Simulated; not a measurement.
All-electron atom: Bk LXXVIII in [Ar] 3d2.

Method: non-relativistic Kohn-Sham, PBE, spin-polarised, spherical densities, point nucleus; open shells are filled with parallel spins first (spin-orbit coupling, left out, can overturn this in heavy ions); relativity is left out, which matters for an element this heavy; computed with a radial shooting solver on a logarithmic mesh with Libxc functionals.

Energy parts (eV):
part                       energy
total                  -600147.93
kinetic                 600120.23
electron-nucleus      -1252334.23
Hartree                  58359.79
exchange-correlation     -6293.72

Orbitals (lengths in bohr, moments of r in powers of bohr; r(max) is where P^2 peaks; r(90%) holds 90 % of the orbital's charge):
orbital,occ.,eigenvalue (eV),<r^4>,r(max),r(90%)
1s up,1,-118581.8,2.645e-07,0.01035,0.0277
1s down,1,-118581.6,2.645e-07,0.01035,0.0277
2s up,1,-25910.33,0.00003936,0.05570,0.0986
2s down,1,-25891.54,0.00003931,0.05568,0.0986
2p up,3,-25367.13,0.00002423,0.04307,0.0875
2p down,3,-25353.79,0.00002418,0.04306,0.0874
3s up,1,-10513.38,0.001001,0.1452,0.220
3s down,1,-10498.84,0.001004,0.1453,0.220
3p up,3,-10289.50,0.0008373,0.1353,0.211
3p down,3,-10272.85,0.0008404,0.1354,0.211
3d up,2,-9926.886,0.0004902,0.1040,0.186
3d down,0,-9903.592,0.0004929,0.1041,0.186

The highest occupied level is 3d up at -9926.9 eV. Spin moment in Bohr magnetons: 2.

The calculation behind this needed 0.1 s (wall time) on one thread (processor not recorded).
